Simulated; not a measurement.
Basis-set extrapolation for `B[SiH2][SiH](C)F` (PBE0-D4/def2-TZVP geometry, frozen core). Multiplicity 1, RHF reference.

|  | def2-TZVPP | def2-QZVPP |
| --- | --- | --- |
| HF | -744.646232 | -744.672194 |
| MP2 correlation | -0.772893 | -0.833582 |
| CCSD(T) correlation | -0.865654 | not run |

Energies in hartree. Use E(X) = E(∞) + A·exp(−7.88·√X) for Hartree–Fock and E(X) = E(∞) + B·X^(−2.97) for correlation, with X = 3 and 4, and add CCSD(T) minus MP2 of the smaller set to the MP2 limit.

**Question.** What is the CCSD(T) energy at the basis-set limit?

**Answer.** HF limit: -744.672194 + (-0.025962) × 0.13774 = -744.67577. MP2 limit: -0.833582 + (-0.060689) × 0.74074 = -0.87854. Higher-order term: -0.865654 − (-0.772893) = -0.09276. Total: -745.64707 hartree, 354.9 kJ/mol below CCSD(T)/def2-TZVPP.

Wall times of runs on this molecule (13 atoms): PBE0-D4/def2-TZVPP single point, 3.1 s; CCSD(T)/def2-TZVPP single point, 2.8 min. They ran on 4 threads of AMD EPYC 7B13. The hosts were shared with other jobs. The program was a development build.
